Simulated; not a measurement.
Cl$_{2}$Mn (SMILES [Cl][Mn][Cl]), sextet, at a GFN2-xTB geometry (such geometries of metal compounds can be far from the true shape).

Here is a job for the program.
Input:
```yaml
crystal:
  periodic: [false, false, false]
  atoms:
    - {symbol: Mn, position_ang: [0.00000000, 0.00000000, 0.00000000]}
    - {symbol: Cl, position_ang: [0.00000000, 0.00000000, 1.97614364]}
    - {symbol: Cl, position_ang: [-0.00000000, -0.00000000, -1.97614364]}
basis:
  gaussian:
    orbitals: def2-SVPD
hamiltonian:
  xc: cam_b3lyp
magnetization: {spin_polarized: true, initial_magnetization: 5}
```

Question: What does this run give for the number of basis functions, total energy, <S^2>?

Answer: 
```json
{
  "number_of_basis_functions": "88",
  "total_energy": "-2071.1730 Eh",
  "<S^2>": "8.760"
}
```
